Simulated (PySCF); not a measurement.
Atom-mapped SMILES (the numbers label the heavy atoms): `[CH3:1][c:2]1[cH:3][cH:4][c:5]([CH2:6][NH2:7])[cH:8][cH:9]1` (H(Xn): hydrogen on atom n).

GIAO PBE0/pcSseg-1 shifts (PySCF 2.14.0 with density-fitted response routines, gas phase, non-relativistic, equivalent atoms averaged), each against references optimised in the same way as the molecule (TMS, NH3).

On the GFN2-xTB geometry: C5 150.6, C2 141.3, C3/C9 135.2, C4/C8 132.6, C6 54.2, C1 23.9, N7 63.3, H(C3)/H(C9) 7.47, H(C4)/H(C8) 7.39, H(C6) 3.76, H(C1) 2.48, H(N7) 0.64 ppm.

**Question.** What changes on the PBE0-D3(BJ)/def2-SVP geometry?

**Answer.** 
| atoms | δ (ppm) | change |
| --- | --- | --- |
| C5 | 149.6 | -1.0 |
| C2 | 141.3 | +0.0 |
| C3/C9 | 135.3 | +0.1 |
| C4/C8 | 133.1 | +0.5 |
| C6 | 51.7 | -2.5 |
| C1 | 22.9 | -1.0 |
| N7 | 58.6 | -4.7 |
| H(C3)/H(C9) | 7.28 | -0.19 |
| H(C4)/H(C8) | 7.20 | -0.19 |
| H(C6) | 3.51 | -0.25 |
| H(C1) | 2.36 | -0.12 |
| H(N7) | 0.28 | -0.36 |

Bonds between heavy atoms that differ most (equivalent bonds averaged): C2–C3 1.389 → 1.400 Å, C3–C4 1.383 → 1.393 Å, C4–C5 1.389 → 1.399 Å, C6–N7 1.460 → 1.455 Å, C1–C2 1.499 → 1.502 Å. Mean change of bonds to hydrogen: C–H +0.012 Å, N–H +0.004 Å.

Timing: of two timed runs behind this (PBE0/pcSseg-1 NMR shielding; inputs of 20 atoms), the shorter took 34 s of wall time and the longer 36 s, on one thread (processor not recorded).
